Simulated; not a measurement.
Question: Species: Es2+. Configuration: [Xe] 4f14 5d10 5f11 6s1.5 6p6 7p0.5 (fractional occupations, a model configuration). Calculated with a radial shooting solver on a logarithmic mesh with Libxc functionals: Dirac Kohn-Sham, B86b exchange with PBE correlation, spin-unpolarised, spherical densities, finite nucleus; open shells fill j = l - 1/2 first; Fermi nuclear charge, rms radius 5.85 fm (estimated from 0.836 A^(1/3) + 0.57 fm). Some entries of the table are withheld. Estimate them.

orbital  occ.  eigenvalue (eV)  r(max) (bohr)
1s1/2       2        -138614.7       0.007066
2s1/2       2        -26651.67        0.04325
2p1/2       2        -25804.68        0.03013
2p3/2       4        -20254.84        0.04002
3s1/2       2        -6893.767         0.1226
3p1/2       2        -6497.839         0.1129
3p3/2       4        -5194.688         0.1323
3d3/2       4        -4569.310            (1)
3d5/2       6        -4316.967            (2)
4s1/2       2        -1840.778         0.2720
4p1/2       2        -1656.427         0.2671
4p3/2       4        -1304.344         0.3039
4d3/2       4        -1012.420         0.2906
4d5/2       6        -949.5544         0.3008
4f5/2       6        -564.9310         0.2516
4f7/2       8        -547.5857         0.2560
5s1/2       2        -433.6487         0.5546
5p1/2       2              (3)         0.5661
5p3/2       4              (4)         0.6397
5d3/2       4        -156.5478            (5)
5d5/2       6        -143.1775            (6)
6s1/2     1.5         -75.1949          1.166
6p1/2       2              (7)          1.262
6p3/2       4              (8)          1.474
5f5/2       6         -22.9591         0.8393
5f7/2       5         -21.1357         0.8571
7p1/2     0.5         -12.3782            (9)
7p3/2       0         -10.6457           (10)

Answer: 
(1) 3d3/2 r(max) (bohr): 0.1011
(2) 3d5/2 r(max) (bohr): 0.1062
(3) 5p1/2 eigenvalue (eV): -357.8698
(4) 5p3/2 eigenvalue (eV): -267.6716
(5) 5d3/2 r(max) (bohr): 0.6786
(6) 5d5/2 r(max) (bohr): 0.7017
(7) 6p1/2 eigenvalue (eV): -52.6582
(8) 6p3/2 eigenvalue (eV): -38.5128
(9) 7p1/2 r(max) (bohr): 3.404
(10) 7p3/2 r(max) (bohr): 3.954

Run time: the calculation behind this took 0.23 s of wall time on one thread (processor not recorded).
